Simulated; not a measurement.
One group Y is varied and pulled off as a radical: adamantane-like cage (HGe)3(YGe)O6. All species are isolated molecules in the gas phase. Each species was relaxed from one start; no search for lower structures was made at this level. Strings in code marks are SMILES.

Computed with PBE-D3(BJ)/def2-SVP // PBE0-D3(BJ)/def2-SVP. All candidates: neutral, multiplicity 1.

- HOMO: -6.68 eV
- dipole moment: 1.83 D
- HOMO–LUMO gap: 4.84 eV

### Question
Which member has these values?
(A) adamantane-like cage (HGe)3(2,2,2-trifluoroethylGe)O6
(B) adamantane-like cage (HGe)3(vinylGe)O6
(C) adamantane-like cage (HGe)3(tert-butylGe)O6
(D) adamantane-like cage (HGe)3(phenylGe)O6

### Answer
D, adamantane-like cage (HGe)3(phenylGe)O6. The others give adamantane-like cage (HGe)3(tert-butylGe)O6: -6.86 eV, 1.61 D, 5.88 eV; adamantane-like cage (HGe)3(vinylGe)O6: -6.92 eV, 1.38 D, 5.03 eV; adamantane-like cage (HGe)3(2,2,2-trifluoroethylGe)O6: -7.13 eV, 1.50 D, 5.94 eV
